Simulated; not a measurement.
# One step, two centres

Ring closure by c–h transfer, with the central atom changed down its group and all else kept; in the first member these bonds form or tighten: B–C, H–N; these break or loosen: B–N, C–H.

Gas-phase electronic energies, without zero-point energy, by CCSD(T) at an estimated basis limit (MP2 extrapolated from triple and quadruple zeta, plus CCSD(T) − MP2 in triple zeta); the program, def2-TZVPP and QZVPP, frozen cores, on PBE0-D4/def2-TZVP structures. Extrapolation: Hartree–Fock as exp(−7.88 √X), correlation as X^−2.97. All energies, in kcal/mol, count from the reactant; the end structure is reached by relaxing down from the saddle. Brackets give SMILES, or, where every atom is bracketed, only which atoms are joined. Steps whose reference was doubtful or whose search ended elsewhere are left out.

| reactants | products | saddle | end structure | saddle by PBE-D4/TZ |
| --- | --- | --- | --- | --- |
| C₂H₈BNO ([CH3][O][B]([CH3])[NH2]) | C₂H₅BO ([CH3][B]1[CH2][O]1) + NH₃, still joined by a dative B–N bond | 79.22 | 47.12 | 69.15 |
| C₂H₈AlNO ([CH3][O][Al]([CH3])[NH2]) | C₂H₅AlO ([CH3][Al]1[CH2][O]1) + NH₃, still joined by a dative Al–N bond | ? | 43.68 | 55.06 |

(1) What is the height of the saddle for C₂H₈AlNO ([CH3][O][Al]([CH3])[NH2])? (To be estimated.)

(2) How do the PBE-D4 saddles lie against the coupled-cluster estimate?

The T1 diagnostic stays at or below 0.013.

For scale, one of the runs: CCSD(T)/def2-TZVPP, 278 basis functions, launched by `dft run in.yaml --threads 8 --pin off --events-out ev --progress --plain --max-ram 19148MiB`. The run took 63 s on 8 CPU threads of a Oxide Virtual Turin-like (shared host), with 7.9 GiB of host memory at its peak.

Results:

(1) By the calculation: 65.00 kcal/mol relative to the reactant, the lower of the two.

(2) Both lower, by 9.94 to 10.07 kcal/mol.
